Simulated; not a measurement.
Ionisation ladder of vanadium, from V to V21+. Each ion is in the ground configuration listed by NIST, and IE = E(next ion) - E(this ion). Method: scalar-relativistic Kohn-Sham, PBE, spin-unpolarised, spherical densities, point nucleus; computed with a radial shooting solver on a logarithmic mesh with Libxc functionals.

| species | configuration | E (hartree) | IE, Delta-SCF (eV) | -e(HOMO) (eV) | HOMO | <r> HOMO (bohr) | IE, NIST (eV) | kind | error (eV) |
|---|---|---|---|---|---|---|---|---|---|
| V | [Ar] 3d3 4s2 | -949.00523 | 7.197 | 4.702 | 4s | 3.35 | 6.746 | exp. | +0.451 |
| V+ | [Ar] 3d4 | -948.74075 | 14.834 | 8.988 | 3d | 1.55 | 14.63 | exp. | +0.200 |
| V2+ | [Ar] 3d3 | -948.19562 | 28.897 | 21.317 | 3d | 1.32 | 29.311 | exp. | -0.414 |
| V3+ | [Ar] 3d2 | -947.13366 | 45.873 | 36.955 | 3d | 1.18 | 46.709 | exp. | -0.836 |
| V4+ | [Ar] 3d1 | -945.44786 | 65.224 | 55.183 | 3d | 1.08 | 65.282 | exp. | -0.058 |
| V5+ | [Ar] | -943.05094 | 128.82 | 117.43 | 3p | 0.943 | 128.13 | exp. | +0.7 |
| V6+ | [Ne] 3s2 3p5 | -938.31705 | 152.26 | 140.40 | 3p | 0.917 | 150.7 | semi-emp. | +1.5 |
| V7+ | [Ne] 3s2 3p4 | -932.72169 | 176.62 | 164.31 | 3p | 0.893 | 173.6 | semi-emp. | +3.1 |
| V8+ | [Ne] 3s2 3p3 | -926.23120 | 201.81 | 189.10 | 3p | 0.870 | 206.0 | semi-emp. | -4.2 |
| V9+ | [Ne] 3s2 3p2 | -918.81475 | 227.76 | 214.69 | 3p | 0.850 | 230.5 | semi-emp. | -2.7 |
| V10+ | [Ne] 3s2 3p1 | -910.44480 | 254.33 | 240.98 | 3p | 0.830 | 254.8 | semi-emp. | -0.5 |
| V11+ | [Ne] 3s2 | -901.09830 | 309.53 | 296.08 | 3s | 0.810 | 308.5 | semi-emp. | +1.0 |
| V12+ | [Ne] 3s1 | -889.72318 | 336.66 | 323.04 | 3s | 0.796 | 336.27 | semi-emp. | +0.4 |
| V13+ | [Ne] | -877.35115 | 900.23 | 858.91 | 2p | 0.268 | 896.0 | exp. | +4.2 |
| V14+ | [He] 2s2 2p5 | -844.26843 | 984.86 | 942.23 | 2p | 0.262 | 977 | semi-emp. | +7.7 |
| V15+ | [He] 2s2 2p4 | -808.07565 | 1072.0 | 1028.1 | 2p | 0.257 | 1063 | semi-emp. | +9.1 |
| V16+ | [He] 2s2 2p3 | -768.67965 | 1161.6 | 1116.5 | 2p | 0.252 | 1165 | semi-emp. | -3.6 |
| V17+ | [He] 2s2 2p2 | -725.99342 | 1253.2 | 1207.2 | 2p | 0.247 | 1259 | semi-emp. | -5.7 |
| V18+ | [He] 2s2 2p1 | -679.93867 | 1346.7 | 1299.8 | 2p | 0.242 | 1354.2 | semi-emp. | -7.5 |
| V19+ | [He] 2s2 | -630.44986 | 1489.5 | 1449.9 | 2s | 0.277 | 1486.7 | semi-emp. | +2.8 |
| V20+ | [He] 2s1 | -575.71321 | 1566.7 | 1528.8 | 2s | 0.274 | 1569.7 | theory | -2.9 |
| V21+ | [He] | -518.13701 | 6886.7 | 6713.4 | 1s | 0.0658 | 6851.3 | theory | +35.4 |

Reference values: NIST Atomic Spectra Database (exp. = measured, semi-emp. = semi-empirical, theory = theoretical value adopted there). Errors are taken from the NIST values before rounding. The ionisation energy per charge of the ion left behind rises most, in proportion, at V21+ ([He]), from 74.606 to 313.03 eV. Against the entries that are not theoretical the mean signed error is +0.3 % and the largest +6.7 %. Spin polarisation and multiplet splitting are left out, so open shells lie too high by an amount that depends on their filling.

Beside tabulated values, note that spin-unpolarised runs miss the spin-polarisation part of the exchange energy of open shells.

Cost: 23 timed runs behind this needed 0.01 to 0.08 s of wall time each (median 0.05 s), on one thread (processor not recorded).
